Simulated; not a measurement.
The numbers below are computed, except where a source is named.
Dynamic dipole polarisability and lines of the phosphorus ion P5+, [Ne]. Level of theory: scalar-relativistic Kohn-Sham, PBE, spin-polarised, spherical densities, finite nucleus; Fermi nuclear charge, rms radius of each element as measured or else 0.836 A^(1/3) + 0.57 fm (a radial shooting solver on a logarithmic mesh with Libxc functionals). Time-dependent linear response with the Hartree and adiabatic LDA kernel, continuum included through the Sternheimer equations, no spin-orbit coupling, so fine structure and intercombination lines are absent. Lines are the poles of the dipole polarisability below minus the highest occupied eigenvalue, found on a grid refined at the orbital gaps; the lowest seven at most are given, and weak or close lines can be missed. The first line takes the name of the lowest orbital gap if no other gap lies below it; otherwise a line is named after a gap within 0.6 % of it, if that gap stands alone.

photon energy (eV),alpha (bohr^3)
0,0.1104
3.282,0.1104
22.972,0.1122
42.663,0.1168
62.354,0.1252
82.044,0.1401
101.73,0.1684
121.43,0.2606
141.12,0.2505
160.81,-0.5224
180.50,-0.02861

Lines (eV, oscillator strength): 129.27 (9.591 nm, 2p-3s), f = 0.206; 157.04 (7.895 nm, unassigned), f = 1.12; 167.44 (7.405 nm, 2p-4s), f = 0.0317; 177.03 (7.003 nm, 2p-4d), f = 0.368; 185.52 (6.683 nm, unassigned), f = 0.184; 189.83 (6.531 nm, unassigned), f = 0.319. Higher lines, where found, are left out when the end of the mesh affects them. Those listed give 57 % of the static polarisability (sum of f/w^2). Orbital energy gaps for comparison: 2p-3s 128.82 eV; 2p-3d 155.34 eV; 2p-4s 167.30 eV; 2p-4d 176.31 eV; 2p-5s 180.98 eV.

Timing: the run behind this took 3 s of wall time on one thread (processor not recorded).
